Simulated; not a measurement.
Species: Nb II. Configuration: [Kr] 4d3 4f1 (not the ground configuration). All-electron calculation, Dirac Kohn-Sham, AM05, spin-unpolarised, spherical densities, point nucleus; open shells fill j = l - 1/2 first. Program: a radial shooting solver on a logarithmic mesh with Libxc functionals.

Spin-orbit splittings of the eigenvalues, e(l+1/2) - e(l-1/2), with zeta = 2 splitting/(2l+1) and mean radii in bohr:

| shell | occ. | splitting (eV) | zeta (eV) | <r> j=l-1/2 | <r> j=l+1/2 |
|---|---|---|---|---|---|
| 2p | 6 | 95.58 | 63.72 | 0.1347 | 0.1392 |
| 3p | 6 | 15.50 | 10.34 | 0.4390 | 0.4495 |
| 3d | 10 | 2.890 | 1.156 | 0.4310 | 0.4346 |
| 4p | 6 | 2.146 | 1.430 | 1.271 | 1.301 |
| 4d | 3 | 0.2007 | 0.08027 | 1.846 | 1.862 |
| 4f | 1 | 0.00004139 | 0.00001183 | 8.580 | 8.581 |

Cost: the run behind this took 0.33 s on one thread (processor not recorded).
